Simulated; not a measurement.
Gas-phase electronic energies from the program, PBE0-D4/def2-TZVP geometries. CBS: MP2 limit from def2 TZ/QZ plus the TZ coupled-cluster correction, frozen cores. This one scheme is used for every species. Functionals use def2-TZVPP. For Ga outer-core shells are correlated without core-valence functions, which leaves a few kJ/mol of doubt a bond. Scalar relativity is left out up to krypton. One conformer a species, not always the lowest. Close contacts that the SMILES don't draw, and that count in the energies: Ga···O 2.21 Å in `OC[CH2][GaH2]`.

Reaction (formal exchange of groups at a Ga–C bond): `OC[CH2][GaH2]` + `C[SiH2]O` → `C[SiH2][GaH2]` + `OCCO`

```
             level  ΔE (kJ/mol)
           PBE0-D4        153.0
           ωB97M-V        172.3
               PBE        143.6
            r2SCAN        167.4
              PBE0        151.5
SCS-MP2/def2-TZVPP        184.8
   CCSD/def2-TZVPP        174.3
     MP2/CBS(def2)        193.0
```

Question: What does CCSD(T)/CBS give? (Best estimate.)

Answer: The calculation gave: +176.9 kJ/mol. The listed levels differ from it by -23.9, -4.6, -33.3, -9.5, -25.4, 7.9, -2.6, 16.1 kJ/mol.

Largest T1 diagnostic among the species: 0.012.

In def2-TZVPP, CCSD(T) changes the Hartree–Fock value by +7.2 kJ/mol (the triples alone add +0.8 kJ/mol) and MP2 changes it by +23.3 kJ/mol. From PBE to PBE0 (25 % exact exchange), in def2-TZVPP and without D4, ΔE moves by +7.9 kJ/mol. The D4 term adds +3.5 kJ/mol with B3LYP and +1.6 kJ/mol with PBE0; it sums over pairs of atoms, weighted by their polarisabilities, and B3LYP, whose exchange is more repulsive, gets the larger term.

B3LYP here is the variant with VWN-RPA as its local correlation; programs differ in this.

CCSD(T)/CBS has its own doubt, a few kJ/mol and more with outer-core shells, so smaller differences from it don't rank the levels.

Wall-clock times of runs on species here (9 to 11 atoms): PBE0-D4/def2-TZVPP single point (4 runs), 1.9 to 4.5 s each; B97M-V/def2-TZVPP single point (3 runs), 4.5 to 19 s each; PBE0-D4/def2-TZVP relaxation (4 runs), 23 s to 2.5 min each; PBE0-D4/def2-TZVP vibrational analysis (3 runs), 1.8 to 3 min each. They ran on 2 to 4 threads of various AMD EPYC, Arm Neoverse and Intel Xeon processors (where recorded). Some hosts were shared, and the program was a development build.
